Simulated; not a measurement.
Excited configurations of Po I: one electron is placed in a higher orbital outside [Hg] 6p3. The ground configuration is [Hg] 6p4. Method: Dirac Kohn-Sham, PBE, spin-unpolarised, spherical densities, finite nucleus; open shells are shared between the two j in proportion to 2j + 1; Fermi nuclear charge, rms radius 5.5628 fm; computed with a radial shooting solver on a logarithmic mesh with Libxc functionals. Excitation = E - E(ground); binding = E(ion) - E, where the ion is the core of charge +1; n* = 1/sqrt(2 binding) in atomic units, and the quantum defect is n - n*. Eigenvalue and <r> are those of j = l + 1/2.

| outer orbital | excitation (eV) | binding (eV) | eigenvalue (eV) | <r> (bohr) |
|---|---|---|---|---|
| 5f | 8.470 | 0.918 | -0.430 | 17.06 |
| 6d | 7.459 | 1.930 | -0.644 | 8.101 |
| 6f | 8.748 | 0.640 | -0.366 | 28.71 |
| 7s | 5.839 | 3.550 | -1.956 | 6.196 |
| 7p | 7.141 | 2.248 | -1.153 | 8.992 |
| 7d | 8.201 | 1.188 | -0.638 | 15.71 |
| 7f | 8.923 | 0.465 | -0.288 | 42.91 |

The Delta-SCF ionisation energy is 9.389 eV (NIST Atomic Spectra Database: 8.418 eV, measured). Self-interaction in the functional shifts the binding energies and quantum defects, so they are the method's values and not measured ones. Spin polarisation and multiplet splitting are left out, so open shells lie too high by an amount that depends on their filling. Sharing an open shell by 2j + 1 raises it above the true ground level by a part of the spin-orbit splitting, which enters the differences from NIST.

Beside tabulated values, note that spin-unpolarised runs miss the spin-polarisation part of the exchange energy of open shells.

Time and hardware: 9 timed runs behind this took 0.23 to 0.43 s of wall time each (median 0.28 s), on one thread (processor not recorded).
